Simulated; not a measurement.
Reaction (formal exchange of groups at a C–C bond): `CC1COC1` + `[OH][GeH]([F])[F]` → `[CH3][Ge]([OH])([F])[F]` + `C1COC1`

Isolated molecules relaxed with PBE0-D4/def2-TZVP; ΔE leaves out vibrations. CBS: MP2 limit from def2 TZ/QZ plus the TZ coupled-cluster correction, frozen cores. DFT in def2-TZVPP. B3LYP here is the variant with VWN-RPA as its local correlation; programs differ in this. For Ge outer-core shells are correlated without core-valence functions, which leaves a few kJ/mol of doubt a bond. Scalar relativity is left out up to krypton. Each species was taken in one conformer, which may not be the lowest.

```csv
level,ΔE (kcal/mol),difference from CCSD(T)/CBS
r2SCAN-D4,-11.0,0.2
PBE0-D4,-10.6,0.6
ωB97X-V,-10.5,0.7
ωB97M-V,-10.8,0.4
PBE,-10.7,0.5
B3LYP,-11.1,0.1
MP2/def2-TZVPP,-10.9,0.3
CCSD/def2-TZVPP,-10.9,0.3
HF/CBS(def2),-10.3,0.9
MP2/CBS(def2),-11.3,-0.1
CCSD(T)/CBS,-11.2,0
```

Largest T1 diagnostic among the species: 0.012.

CCSD(T)/CBS has its own doubt, a few kJ/mol and more with outer-core shells, so smaller differences from it don't rank the levels.

Wall-clock times of runs on species here: CCSD(T)/def2-TZVPP single point (4 runs), 2.1 s to 2.5 min each. They ran on 2 to 4 threads of AMD EPYC 7R13 or Arm Neoverse V2 (where recorded), plus one NVIDIA H100 GPU for one of the runs. Some shared hosts and GPUs; development build.
